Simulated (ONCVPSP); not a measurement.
**PBE ONCV dataset for La (Z = 57), scalar-relativistic all-electron reference.**

The input file (ONCVPSP 4.0.1):

```
# ATOM AND REFERENCE CONFIGURATION
# atsym  z   nc   nv     iexc    psfile
  La 57.00   10    3        4      upf
#
#   n    l    f
    1    0    2.00
    2    0    2.00
    2    1    6.00
    3    0    2.00
    3    1    6.00
    3    2   10.00
    4    0    2.00
    4    1    6.00
    4    2   10.00
    5    0    2.00
    5    1    6.00
    5    2    1.00
    6    0    1.75
#
# PSEUDOPOTENTIAL AND OPTIMIZATION
# lmax
    3
#
#   l,   rc,      ep,       ncon, nbas, qcut
    0    3.80    0.00    3    8    1.70
    1    3.05    0.00    4    7    4.00
    2    2.45    0.00    4    8    4.50
    3    3.00    0.30    4    7    3.40
#
# LOCAL POTENTIAL
# lloc, lpopt,  rc(5),   dvloc0
    4    5    2.30    0.00
#
# VANDERBILT-KLEINMAN-BYLANDER PROJECTORs
# l, nproj, debl
    0    2    1.60
    1    1    3.70
    2    2    1.10
    3    3    2.80
#
# MODEL CORE CHARGE
# icmod, fcfact, rcfact
    2    0.70    0.60
#
# LOG DERIVATIVE ANALYSIS
# epsh1, epsh2, depsh
   -2.00    5.00    0.02
#
# OUTPUT GRID
# rlmax, drl
    6.00    0.01
#
# TEST CONFIGURATIONS
# ncnf
    4
# nvcnf
#   n    l    f
    3
    5    1    6.00
    5    2    1.00
    6    0    2.00
#
    3
    5    1    6.00
    5    2    1.00
    6    0    1.00
#
    3
    5    1    6.00
    5    2    1.00
    6    0    0.00
#
    4
    5    1    6.00
    5    2    0.00
    6    0    2.00
    6    1    1.00
#
```

Command:

```bash
oncvpsp.x < La.dat > La.out
```

Output (shortened: citation, most of the input echo, consistency checks and plot data are left out):

```
ONCVPSP  (Optimized Norm-Conservinng Vanderbilt PSeudopotential)
scalar-relativistic version 4.0.1

#   n    l    f        energy (Ha)
    1    0    2.00    -1.4241813E+03
    2    0    2.00    -2.2675667E+02
    2    1    6.00    -2.0322992E+02
    3    0    2.00    -4.8539916E+01
    3    1    6.00    -4.1028336E+01
    3    2   10.00    -3.0239760E+01
    4    0    2.00    -9.8420728E+00
    4    1    6.00    -7.3996814E+00
    4    2   10.00    -3.8662169E+00
    5    0    2.00    -1.4801539E+00
    5    1    6.00    -8.7286696E-01
    5    2    1.00    -1.6033476E-01
    6    0    1.75    -1.7616236E-01

Reference configufation results
  iterations    22
  all-electron total energy (Ha)   -8.49324640D+03

Begin loop to  construct optimized pseudo wave functions
and semi-local pseudopoentials for all angular momenta

   Wellstate for l =  0  n =  9
     eigenvalue =   1.4238
     asymptotic potential =   1.9238
     half-point radius =  7.3960

Calculating optimized projector #   1

 for l=   0

    Fraction of norm inside rc  0.393653
    Optimizing pswf for qcut=   1.70 a_B^-1,  ecut=   1.45 Ha
    Residual kinetic energy error=  4.45D-04 Ha

    Energy error per electron        Cutoff
         Ha          eV             Ha
         0.01000     0.27211        0.67
         0.00100     0.02721        1.41
         0.00010     0.00272        4.45
         0.00001     0.00027       14.05

Calculating optimized projector #   2

 for l=   0

    Fraction of norm inside rc  0.179168
    Optimizing pswf for qcut=   1.70 a_B^-1,  ecut=   1.45 Ha
    Residual kinetic energy error=  2.05D-01 Ha

    Energy error per electron        Cutoff
         Ha          eV             Ha
         0.01000     0.27211        7.69
         0.00100     0.02721       17.69
         0.00010     0.00272       31.90
         0.00001     0.00027       68.70

Calculating optimized projector #   1

 for l=   1

    Fraction of norm inside rc  0.959602
    Optimizing pswf for qcut=   3.99 a_B^-1,  ecut=   7.98 Ha
    Residual kinetic energy error=  7.92D-07 Ha

    Energy error per electron        Cutoff
         Ha          eV             Ha
         0.01000     0.27211        3.88
         0.00100     0.02721        5.13
         0.00010     0.00272        6.24
         0.00001     0.00027        7.04

   Wellstate for l =  2  n =  7
     eigenvalue =   0.9397
     asymptotic potential =   1.4397
     half-point radius =  6.2184

Calculating optimized projector #   1

 for l=   2

    Fraction of norm inside rc  0.413863
    Optimizing pswf for qcut=   4.49 a_B^-1,  ecut=  10.10 Ha
    Residual kinetic energy error=  2.04D-06 Ha

    Energy error per electron        Cutoff
         Ha          eV             Ha
         0.01000     0.27211        4.20
         0.00100     0.02721        5.84
         0.00010     0.00272        7.11
         0.00001     0.00027        8.62

Calculating optimized projector #   2

 for l=   2

    Fraction of norm inside rc  0.118478
    Optimizing pswf for qcut=   4.49 a_B^-1,  ecut=  10.10 Ha
    Residual kinetic energy error=  5.14D-06 Ha

    Energy error per electron        Cutoff
         Ha          eV             Ha
         0.01000     0.27211        4.85
         0.00100     0.02721        6.45
         0.00010     0.00272        7.76
         0.00001     0.00027        9.52

WARNING wellstate: localized bound state found for n= 4 l= 3
WARNING this state with energy -0.20936981
WARNING will be used for the first projector

   Wellstate for l =  3  n =  8
     eigenvalue =   2.5906
     asymptotic potential =   3.0906
     half-point radius =  5.7501

   Wellstate for l =  3  n =  9
     eigenvalue =   5.3906
     asymptotic potential =   5.8906
     half-point radius =  4.7572

Calculating optimized projector #   1

 for l=   3

    Fraction of norm inside rc  0.977082
    Optimizing pswf for qcut=   3.40 a_B^-1,  ecut=   5.79 Ha
    Residual kinetic energy error=  2.93D-01 Ha

    Energy error per electron        Cutoff
         Ha          eV             Ha
         0.01000     0.27211       20.88
         0.00100     0.02721       24.19
         0.00010     0.00272       36.76
         0.00001     0.00027       58.19

Calculating optimized projector #   2

 for l=   3

    Fraction of norm inside rc  0.181354
    Optimizing pswf for qcut=   3.40 a_B^-1,  ecut=   5.79 Ha
    Residual kinetic energy error=  6.78D-01 Ha

    Energy error per electron        Cutoff
         Ha          eV             Ha
         0.01000     0.27211       29.05
         0.00100     0.02721       36.25
         0.00010     0.00272       50.26
         0.00001     0.00027       82.96

Calculating optimized projector #   3

 for l=   3

    Fraction of norm inside rc  0.181922
    Optimizing pswf for qcut=   3.40 a_B^-1,  ecut=   5.79 Ha
    Residual kinetic energy error=  2.39D+00 Ha

    Energy error per electron        Cutoff
         Ha          eV             Ha
         0.01000     0.27211       38.18
         0.00100     0.02721       47.82
         0.00010     0.00272       70.11

Construct Vanderbilt / Kleinmman-Bylander projectors

B matrix Hermiticity error, ll=   0
   1   2    4.2326E-05

  Orthonormal projector coefficients  4.4935E+00  7.7193E-01

B matrix Hermiticity error, ll=   2
   1   2   -5.4868E-05

  Orthonormal projector coefficients  1.1319E+00  1.6634E-01

B matrix Hermiticity error, ll=   3
   1   2   -2.2053E-04
   1   3    4.3692E-04
   2   3    1.3841E-04

  Orthonormal projector coefficients -3.8980E+01 -6.6102E+00 -2.1502E+00

Model core correction analysis
  based on d2Exc/dn_idn_j

d2excae - all-electron derivatives

   -2.296883D-02   -1.313824D-02   -2.824834D-03
   -1.313805D-02   -1.819838D-02   -1.405938D-02
   -2.823615D-03   -1.405479D-02   -2.562142D-02

d2excps - pseudofunction derivatives with no core correction

   -3.047486D-02   -1.522320D-02   -3.417701D-03
   -1.522298D-02   -1.959329D-02   -1.505759D-02
   -3.416475D-03   -1.505238D-02   -2.573719D-02

rms 2nd derivative error    2.782647E-03

amplitude prefactor, scale prefactor
    7.6396    1.2763

d2excps - pseudofunction derivatives with core correction

   -2.235642D-02   -1.375474D-02   -3.352840D-03
   -1.375446D-02   -1.925451D-02   -1.502597D-02
   -3.351617D-03   -1.502065D-02   -2.571979D-02

rms 2nd derivative error    7.214891E-04

Pseudoatom total energy  -20.044064

Diagnostic tests using Vanderbilt-Kleinman-Bylander pseudopotentials
  1 or more projectors used as specified by nproj input data

   l    rcore       rmatch      e in        delta e   norm test  slope test

   0   3.8081435   3.9237670  -0.1761624   0.0000165   0.9999298   1.0011831
   0   3.8081435   3.9237670   1.4238376   0.0006388   0.9999846   0.9999846

   1   3.0520246   3.1446906  -0.8728670   0.0000000   1.0000004   0.9999984

   2   2.4607116   2.5354241  -0.1603348   0.0000007   1.0000320   1.0000375
   2   2.4607116   2.5354241   0.9396652   0.0000015   1.0001695   1.0001695

   3   3.0157273   3.1072913  -0.2093698  -0.0000005   0.9995231   0.9995254
run_diag: lschvkbbe ERROR   2   6   3  60  2.59063018E+00  2.89969320E+00
   3   3.0157273   3.1072913   2.5906302   0.3090630   3.8680805   0.4599386
run_diag: lschvkbbe ERROR   3   7   3  60  5.39063018E+00  5.26511020E+00
   3   3.0157273   3.1072913   5.3906302  -0.1255200   2.4244948   1.9932411

 Testing for bound ghosts
   n   l    E NL Schr. Eq   E Basis Diag.   E Cutoff

   1   0       -0.176146       -0.175818     17.98

   2   1       -0.872867       -0.872867     16.84

   3   2       -0.160334       -0.156660     56.75

       3                      -23.201331     42.90  WARNING - GHOST(-)
   4   3       -0.209370       -0.209299     42.90

 Testing for highly-localized positive-energy ghosts
       l    <radius>/rc     E Basis Diag.   E Cutoff

       0        0.318574       -0.032458     17.98  WARNING - GHOST(+)

       3        0.647889        5.683625     42.90  WARNING - GHOST(+)

Test configuration 0

   n   l     f        eae           eps        diff
   1   0  2.0000-1424.18128048
   2   0  2.0000 -226.75667006
   2   1  6.0000 -203.22992422
   3   0  2.0000  -48.53991629
   3   1  6.0000  -41.02833629
   3   2 10.0000  -30.23975981
   4   0  2.0000   -9.84207277
   4   1  6.0000   -7.39968142
   4   2 10.0000   -3.86621687
   5   0  2.0000   -1.48015387
   5   1  6.0000   -0.87286696   -0.87286692    4.47D-08
   5   2  1.0000   -0.16033476   -0.16033401    7.49D-07
   6   0  1.7500   -0.17616236   -0.17614591    1.65D-05

    Total energies and differences
      AE_ref= -8.49324640D+03  AE_tst= -8.49324640D+03  dif=  0.00D+00
      PS_ref= -2.00440641D+01  PS_tst= -2.00440641D+01  dif=  2.13D-14
      PSP excitation error= -2.13D-14

Test configuration 1

   n   l     f        eae           eps        diff
   1   0  2.0000-1424.13117956
   2   0  2.0000 -226.70673945
   2   1  6.0000 -203.17998646
   3   0  2.0000  -48.48997445
   3   1  6.0000  -40.97839441
   3   2 10.0000  -30.18982646
   4   0  2.0000   -9.79216496
   4   1  6.0000   -7.34978495
   4   2 10.0000   -3.81635258
   5   0  2.0000   -1.43043826
   5   1  6.0000   -0.82320022   -0.82380351   -6.03D-04
   5   2  1.0000   -0.11356961   -0.11384082   -2.71D-04
   6   0  2.0000   -0.13522399   -0.13527930   -5.53D-05

    Total energies and differences
      AE_ref= -8.49324640D+03  AE_tst= -8.49328529D+03  dif= -3.89D-02
      PS_ref= -2.00440641D+01  PS_tst= -2.00829623D+01  dif= -3.89D-02
      PSP excitation error=  1.25D-05

Test configuration 2

psatom: WARNING lschvkbb convergence error n,l,iter=   1   0  36
ea(ii),et,emin,emax -2.586621E-01 -2.614421E-01 -2.614421E-01 -2.614421E-01
run_config: WARNING for fully non-local PS atom, stg. 1
 WARNING no output for configuration 3

Test configuration 3

psatom: WARNING lschvkbb convergence error n,l,iter=   1   0  17
ea(ii),et,emin,emax -2.548821E-01 -2.615807E-01 -2.615807E-01 -2.615807E-01
run_config: WARNING for fully non-local PS atom, stg. 1
 WARNING no output for configuration 4

Test configuration 4

psatom: WARNING lschvkbb convergence error n,l,iter=   1   0  19
ea(ii),et,emin,emax -2.228201E-01 -2.259898E-01 -2.259898E-01 -2.259898E-01
run_config: WARNING for fully non-local PS atom, stg. 1
 WARNING no output for configuration 5
```

Note: ghosts flagged at negative energy: f at -631.3 eV, s at -0.88 eV; GHOST(+) flagged for f at 154.7 eV. A true bound ghost makes a file unfit for plane-wave use.

The run took about 4.7 s on one core of a shared server CPU.
